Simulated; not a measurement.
Values are calculated unless marked as measured or tabulated.
Species: Bh I. Configuration: [Rn] 5f14 6d5 7s2. Code: a radial shooting solver on a logarithmic mesh with Libxc functionals. Model: Dirac Kohn-Sham, exchange-only PBE, spin-unpolarised, spherical densities, finite nucleus; open shells fill j = l - 1/2 first; Fermi nuclear charge, rms radius 5.97 fm (estimated from 0.836 A^(1/3) + 0.57 fm).

Unscreened Slater integrals over Kohn-Sham orbitals (hartree). Large and small components are both included.

F0(6d5/2,6d5/2): 0.37958
F2(6d5/2,6d5/2): 0.19042
F4(6d5/2,6d5/2): 0.12352
F0(6d5/2,6d3/2): 0.40004
F2(6d5/2,6d3/2): 0.20137
G2(6d5/2,6d3/2): 0.20024
G4(6d5/2,6d3/2): 0.13053
F0(6d5/2,7s1/2): 0.33168
G2(6d5/2,7s1/2): 0.13417
F0(6d5/2,5f7/2): 0.49771
F2(6d5/2,5f7/2): 0.12961
F4(6d5/2,5f7/2): 0.061949
G1(6d5/2,5f7/2): 0.048513
G3(6d5/2,5f7/2): 0.040559
G5(6d5/2,5f7/2): 0.031792
F0(6d3/2,6d3/2): 0.42377
F2(6d3/2,6d3/2): 0.21637
F0(6d3/2,7s1/2): 0.34406
G2(6d3/2,7s1/2): 0.12369
F0(6d3/2,5f7/2): 0.54487
F2(6d3/2,5f7/2): 0.15649
G3(6d3/2,5f7/2): 0.053688
G5(6d3/2,5f7/2): 0.041738
F0(7s1/2,7s1/2): 0.30484
F0(7s1/2,5f7/2): 0.39331
G3(7s1/2,5f7/2): 0.015778
F0(5f7/2,5f7/2): 1.0717
F2(5f7/2,5f7/2): 0.54001
F4(5f7/2,5f7/2): 0.35699
F6(5f7/2,5f7/2): 0.26402

Time and hardware: the run behind this took 0.2 s on one thread (processor not recorded).
